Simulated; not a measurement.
`C[B]([GaH2])CO` + HI → `[GaH2][I]` + `CBCO`  (cleavage of the Ga–B bond)

Program: an electronic-structure code. Geometries: PBE0-D4/def2-TZVP. ΔE: electronic, gas phase. CBS: MP2 limit from def2 TZ/QZ plus the TZ coupled-cluster correction, frozen cores. DFT in def2-TZVPP. HSE06 is defined as in plane-wave codes. Elements past krypton have def2 core potentials. For Ga, I outer-core shells are correlated without core-valence functions, which leaves a few kJ/mol of doubt a bond. Scalar relativity is left out up to krypton. Each species was taken in one conformer, which may not be the lowest. Close contacts that the SMILES don't draw, and that count in the energies: O···Ga 2.33 Å in `C[B]([GaH2])CO`.

```
 level  ΔE (kJ/mol)
PBE-D4       -130.5
 HSE06       -143.2
```

Problem. What does CCSD(T)/CBS give? (An estimate is asked.)

Solution. The program gave: -136.3 kJ/mol. The listed levels differ from it by 5.8, -6.9 kJ/mol.

Largest T1 diagnostic among the species: 0.013.

From BLYP to BHLYP (50 % exact exchange), in def2-TZVPP and without D4, ΔE moves by −11.1 kJ/mol. The D4 term adds +8.0 kJ/mol with B3LYP and +4.5 kJ/mol with PBE0; it sums over pairs of atoms, weighted by their polarisabilities, and B3LYP, whose exchange is more repulsive, gets the larger term.

B3LYP here is the variant with VWN-RPA as its local correlation; programs differ in this.

CCSD(T)/CBS has its own doubt, a few kJ/mol and more with outer-core shells, so smaller differences from it don't rank the levels.

Wall times of runs on species here (2 to 13 atoms): PBE0-D4/def2-TZVPP single point (4 runs), 0.35 to 3.1 s each on 2 threads, plus one NVIDIA H100 GPU for one of the runs; PBE0-D4/def2-TZVP vibrational analysis (4 runs), 3.6 s to 2 min each on 2 threads, plus one NVIDIA H100 GPU for one of the runs. They ran on AMD EPYC 7R13 or Arm Neoverse V2 (where recorded). Some hosts and some GPUs were shared with other jobs. The program was a development build.
